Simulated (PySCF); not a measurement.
PySCF input:

```python
from pyscf import gto, scf, dft

mol = gto.M(
    atom='''
    C    -0.00000000   -0.00000000   -1.22427249
    Cl    0.00000000    0.00000000    0.43209617
    ''',
    basis='def2-tzvpd',
    charge=1,
    spin=0,
    verbose=4,
)

mf = dft.RKS(mol, xc='m062x').density_fit(auxbasis='def2-universal-jkfit')
mf.grids.level = 4
mf.conv_tol = 1e-9
mf.max_cycle = 100
mf.max_memory = 1500
mf.kernel()
if not mf.converged:
    mf = mf.newton()
    mf.kernel(mf.make_rdm1())
mf.analyze()
```

Problem. Which total energy does the run end on?

Solution. -497.79218 Eh (M06-2X/def2-TZVPD).

This state (charge 1, singlet) is run at the relaxed geometry of the species with charge 0 and multiplicity 2.
